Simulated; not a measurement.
A set of 12 reactions (isomerisation), with CCSD(T)/CBS values in kJ/mol:

```tsv
reaction	ΔE
`OC1COC1` → `COC(C)=O`	-163.0
`C[Si]1([SiH3])BO1` → `OB[SiH]1C[SiH2]1`	66.8
`CCOC=O` → `C=COCO`	109.0
`OC1N[B]1[GeH3]` → `[CH3][Ge]1([NH2])[BH][O]1`	-227.8
`[F][AlH][SbH2]` → `[F][SbH][AlH2]`	182.1
`NCBBr` → `NBCBr`	-87.9
`C=C[SiH2]N[SiH3]` → `C[Si]1(N)C[SiH2]1`	55.8
`CB1OC1C` → `CC1CB1O`	10.4
`CC[SiH]([AlH2])S` → `C[SiH2]C[S][AlH2]`	-10.6
`OC(=[Se])O[SiH3]` → `O=C([SeH])O[SiH3]`	-14.9
`C=CC(C)=N` → `CCCC#N`	-74.7
`F[CH]1O[SiH2][GeH2]1` → `F[C@H]1O[Si@H]1[GeH3]`	67.5
```

Gas-phase electronic energies from the program, PBE0-D4/def2-TZVP geometries. CCSD(T)/CBS is the MP2 limit (def2-TZVPP, def2-QZVPP) plus CCSD(T) − MP2 in def2-TZVPP, frozen cores. Functionals use def2-TZVPP. B3LYP here is the variant with VWN-RPA as its local correlation; programs differ in this. def2 core potentials past Kr. For Br, Ge, Sb, Se outer-core shells are correlated without core-valence functions, which leaves a few kJ/mol of doubt a bond. Scalar relativity is left out up to krypton. Each species was taken in one conformer, which may not be the lowest. Close contacts that the SMILES don't draw, and that count in the energies: H···Si 1.65 Å in `C[Si]1(N)C[SiH2]1`; S···Al 2.51 Å in `CC[SiH]([AlH2])S`.

Question: Give the mean, mean absolute and largest difference (level minus CCSD(T)/CBS, kJ/mol) for: r2SCAN-D4, PBE0-D4, B3LYP-D4, ωB97M-V, B2PLYP, PBE, B3LYP, MP2/def2-TZVPP, CCSD/def2-TZVPP, HF/def2-QZVPP, MP2/def2-QZVPP, SCS-MP2/def2-QZVPP, HF/CBS(def2), MP2/CBS(def2). (Estimate.)

Answer: The calculation gave: 
```csv
level,mean,mean absolute,largest
r2SCAN-D4,-2.0,8.0,-21.5
PBE0-D4,-0.2,9.4,-33.3
B3LYP-D4,-1.3,6.3,-16.8
ωB97M-V,-1.4,4.1,-16.6
B2PLYP,-1.4,5.4,-16.3
PBE,-2.2,12.4,-38.3
B3LYP,-1.1,7.5,-18.4
MP2/def2-TZVPP,-1.8,6.1,-17.7
CCSD/def2-TZVPP,0.9,4.4,-10.3
HF/def2-QZVPP,3.9,15.6,68.6
MP2/def2-QZVPP,-2.1,5.1,-14.5
SCS-MP2/def2-QZVPP,-0.7,6.6,18.5
HF/CBS(def2),3.9,15.6,68.8
MP2/CBS(def2),-2.1,5.1,-13.2
```

The largest T1 diagnostic in the set is 0.016, for `OC(=[Se])O[SiH3]` (customary mark 0.02).

CCSD(T)/CBS is a level of theory with its own doubt, and the functionals carry their triple-zeta basis error, so these figures describe this set and don't rank the functionals.

Wall times of runs on species here (6 to 14 atoms): PBE0-D4/def2-TZVPP single point (24 runs), 1.2 to 6.5 s each; r2SCAN-D4/def2-TZVPP single point (24 runs), 1.7 to 9.5 s each; B97M-V/def2-TZVPP single point (10 runs), 2.6 to 11 s each; MP2/def2-QZVPP single point (24 runs), 6.5 to 49 s each; PBE0-D4/def2-TZVP relaxation (24 runs), 11 to 95 s each; CCSD(T)/def2-TZVPP single point (24 runs), 22 s to 19 min each. They ran on 2 to 4 threads of various Arm Neoverse and Intel Xeon processors (where recorded). Some hosts were shared, so the times are rough. The program was a development build.
